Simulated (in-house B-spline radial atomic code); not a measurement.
Inner levels of hassium as electrons are removed. A shift is the extra binding of the orbital against the neutral atom ([Rn] 5f14 6d6 7s2). The density at the nucleus is averaged over the nuclear charge. Computed with an all-electron radial atomic-structure program (B-spline basis): Dirac-Hartree-Fock, average of the configuration, finite nuclei.

For ions that NIST doesn't list, the configuration is carried over from the isoelectronic series.

```tsv
ion	configuration	shift of 1s1/2 (eV)	radius of 1s1/2 (bohr)	Σ<r²> (bohr²)	change of density at nucleus (bohr⁻³)
Hs91+	[Ne] 3s2 3p5	9280.15	0.010514	0.11966	-227062
Hs92+	[Ne] 3s2 3p4	?	?	?	?
Hs93+	[Ne] 3s2 3p3	9957.6	0.010511	0.088907	-260197
Hs94+	[Ne] 3s2 3p2	10300	0.01051	0.073844	-277215
Hs95+	[Ne] 3s2 3p1	10644.8	0.010509	0.058986	-294539
Hs96+	[Ne] 3s2	10992	0.010507	0.04433	-312174
Hs97+	[Ne] 3s1	11345	0.010506	0.031002	-750263
Hs98+	[He] 2s2 2p6	11700.1	0.010505	0.017825	-1.1943e+06
Hs99+	[He] 2s2 2p5	12517.5	0.010499	0.015512	-1.25786e+06
Hs100+	[He] 2s2 2p4	13341.3	0.010493	0.013244	-1.32278e+06
Hs101+	[He] 2s2 2p3	14171.5	0.010487	0.01102	-1.38911e+06
Hs102+	[He] 2s2 2p2	?	?	?	?
Hs103+	[He] 2s2 2p1	15851.3	0.010475	0.0067012	-1.52607e+06
Hs104+	[He] 2s2	16701	0.010469	0.0046042	-1.59677e+06
Hs105+	[He] 2s1	?	?	?	?
Hs106+	1s2	18363.5	0.010462	0.00031628	-4.94275e+06
Hs107+	1s1	20906	0.010407	0.00015646	-1.26986e+07
```

Q: Fill in the row of Hs92+.

A: shift of 1s1/2 (eV): 9617.66; radius of 1s1/2 (bohr): 0.010513; Σ<r²> (bohr²): 0.10418; change of density at nucleus (bohr⁻³): -243481.

Q: Fill in the row of Hs102+.

A: shift of 1s1/2 (eV): 15008.2; radius of 1s1/2 (bohr): 0.010481; Σ<r²> (bohr²): 0.0088395; change of density at nucleus (bohr⁻³): -1.45686e+06.

Q: Fill in the row of Hs105+.

A: shift of 1s1/2 (eV): 17529.6; radius of 1s1/2 (bohr): 0.010468; Σ<r²> (bohr²): 0.0024453; change of density at nucleus (bohr⁻³): -3.25721e+06.

Cost: 18 timed runs behind this took 0.09 to 2 s of wall time each (median 0.37 s), on one thread (processor not recorded).
